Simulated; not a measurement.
Consider the formal hydrolysis of a B–N bond: `CNB(C)[SiH3]` + H₂O → `CB(O)[SiH3]` + CH₃NH₂.

Computed with an electronic-structure code on PBE0-D4/def2-TZVP structures; ΔE is electronic, products minus reactants. CCSD(T)/CBS adds triple-zeta CCSD(T) − MP2 to the extrapolated MP2 energy (def2 sets, frozen cores). This one scheme is used for every species. Functionals use def2-TZVPP. One conformer a species, not always the lowest.

Task: Is it downhill or uphill in electronic energy at CCSD(T)/CBS, and by how much? (An estimate is asked.)

Result: Computed: Uphill: ΔE = +3.2 kcal/mol.

Task: What do these levels give: r2SCAN0-D4, ωB97X-V, B2PLYP, PBE, revPBE, PBE0, r2SCANh, CAM-B3LYP, MP2/def2-TZVPP, CCSD/def2-TZVPP, HF/def2-QZVPP, MP2/CBS(def2)? (Estimate.)

Result: The calculation gave: r2SCAN0-D4 1.9, ωB97X-V 1.1, B2PLYP 1.1, PBE 1.4, revPBE 0.3, PBE0 1.5, r2SCANh 1.3, CAM-B3LYP 0.3, MP2/def2-TZVPP 3.4, CCSD/def2-TZVPP 1.8, HF/def2-QZVPP -2.2, MP2/CBS(def2) 4.1 kcal/mol.

Largest T1 diagnostic among the species: 0.013.

At CCSD(T), def2-SVP lies −2.4 kcal/mol from the extrapolated value and def2-TZVPP −0.7 kcal/mol. Leaving LDA and LC-ωPBE aside and taking each functional with its dispersion term where it has one, the values, not all of them listed here, spread over 2.7 kcal/mol, from B97M-V to revPBE-D4. LDA lies +2.4 kcal/mol from PBE without D4. In def2-TZVPP, CCSD(T) changes the Hartree–Fock value by +4.8 kcal/mol (the triples alone add +0.7 kcal/mol) and MP2 changes it by +5.7 kcal/mol.

Wall times of runs on species here (3 to 15 atoms): CCSD(T)/def2-QZVPP single point, 1.4 s on 2 threads; CCSD(T)/def2-SVP single point (4 runs), 0.15 to 9.5 s each on 2 to 4 threads; B97M-V/def2-TZVPP single point (4 runs), 0.55 to 13 s each on 2 to 4 threads; CCSD(T)/def2-TZVPP single point (4 runs), 0.3 s to 17 min each on 2 to 4 threads. The processor was Intel Xeon Platinum 8259CL (where recorded). Some hosts were shared, so the times are rough. The program was a development build.
